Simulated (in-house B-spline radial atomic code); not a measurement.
The outermost shell (largest non-relativistic mean radius) with and without relativity; Dirac values are averaged over j. Computed with a radial B-spline atomic code at the basis-set limit: non-relativistic Hartree-Fock and Dirac-Hartree-Fock, averages of the configuration (point nuclei without relativity, finite nuclei with it).

For ions that NIST doesn't list, the configuration is carried over from the isoelectronic series.

```json
{"ion": "C3+", "configuration": "[He] 2s1", "outermost shell": "2s", "radius non-relativistic (bohr)": "1.28", "radius Dirac (bohr)": "1.2793", "radius change (%)": "-0.052441", "level non-relativistic (eV)": "-64.355", "level Dirac (eV)": "-64.385", "spin-orbit splitting (eV)": "-"}
{"ion": "Fe3+", "configuration": "[Ar] 3d5", "outermost shell": "?", "radius non-relativistic (bohr)": "?", "radius Dirac (bohr)": "?", "radius change (%)": "?", "level non-relativistic (eV)": "?", "level Dirac (eV)": "?", "spin-orbit splitting (eV)": "?"}
{"ion": "Ge3+", "configuration": "[Ar] 3d10 4s1", "outermost shell": "?", "radius non-relativistic (bohr)": "?", "radius Dirac (bohr)": "?", "radius change (%)": "?", "level non-relativistic (eV)": "?", "level Dirac (eV)": "?", "spin-orbit splitting (eV)": "?"}
{"ion": "In3+", "configuration": "[Kr] 4d10", "outermost shell": "4d", "radius non-relativistic (bohr)": "1.136", "radius Dirac (bohr)": "1.1437", "radius change (%)": "0.67566", "level non-relativistic (eV)": "-57.357", "level Dirac (eV)": "-56.572", "spin-orbit splitting (eV)": "0.9668"}
{"ion": "I3+", "configuration": "[Kr] 4d10 5s2 5p2", "outermost shell": "5p", "radius non-relativistic (bohr)": "2.1599", "radius Dirac (bohr)": "2.1349", "radius change (%)": "-1.1599", "level non-relativistic (eV)": "-38.745", "level Dirac (eV)": "-39.026", "spin-orbit splitting (eV)": "1.414"}
{"ion": "Cs3+", "configuration": "[Kr] 4d10 5s2 5p4", "outermost shell": "?", "radius non-relativistic (bohr)": "?", "radius Dirac (bohr)": "?", "radius change (%)": "?", "level non-relativistic (eV)": "?", "level Dirac (eV)": "?", "spin-orbit splitting (eV)": "?"}
{"ion": "Lu3+", "configuration": "[Xe] 4f14", "outermost shell": "5p", "radius non-relativistic (bohr)": "1.433", "radius Dirac (bohr)": "1.3801", "radius change (%)": "-3.6901", "level non-relativistic (eV)": "-62.582", "level Dirac (eV)": "-65.179", "spin-orbit splitting (eV)": "7.4522"}
{"ion": "U3+", "configuration": "[Rn] 5f3", "outermost shell": "6p", "radius non-relativistic (bohr)": "1.872", "radius Dirac (bohr)": "1.779", "radius change (%)": "-4.9665", "level non-relativistic (eV)": "-48.921", "level Dirac (eV)": "-51.801", "spin-orbit splitting (eV)": "10.004"}
{"ion": "Fm3+", "configuration": "[Rn] 5f11", "outermost shell": "6p", "radius non-relativistic (bohr)": "1.6634", "radius Dirac (bohr)": "1.5381", "radius change (%)": "-7.5358", "level non-relativistic (eV)": "-55.287", "level Dirac (eV)": "-61.36", "spin-orbit splitting (eV)": "17.335"}
{"ion": "Cn3+", "configuration": "[Rn] 5f14 6d7 7s2", "outermost shell": "7s", "radius non-relativistic (bohr)": "2.6764", "radius Dirac (bohr)": "2.1393", "radius change (%)": "-20.069", "level non-relativistic (eV)": "-32.583", "level Dirac (eV)": "-42.647", "spin-orbit splitting (eV)": "-"}
```

(1) Fill in the row of Fe3+.

(2) Fill in the row of Ge3+.

(3) Fill in the row of Cs3+.

## Answers

(1) outermost shell: 3d; radius non-relativistic (bohr): 0.9741; radius Dirac (bohr): 0.97787; radius change (%): 0.38728; level non-relativistic (eV): -53.755; level Dirac (eV): -53.43; spin-orbit splitting (eV): 0.17428.

(2) outermost shell: 4s; radius non-relativistic (bohr): 1.9234; radius Dirac (bohr): 1.8963; radius change (%): -1.4096; level non-relativistic (eV): -44.074; level Dirac (eV): -44.728.

(3) outermost shell: 5p; radius non-relativistic (bohr): 1.9527; radius Dirac (bohr): 1.929; radius change (%): -1.2144; level non-relativistic (eV): -44.346; level Dirac (eV): -44.694; spin-orbit splitting (eV): 2.0451.

Time and hardware: 20 timed runs behind this took 0.02 to 2.4 s of wall time each (median 0.27 s), on one thread (processor not recorded).
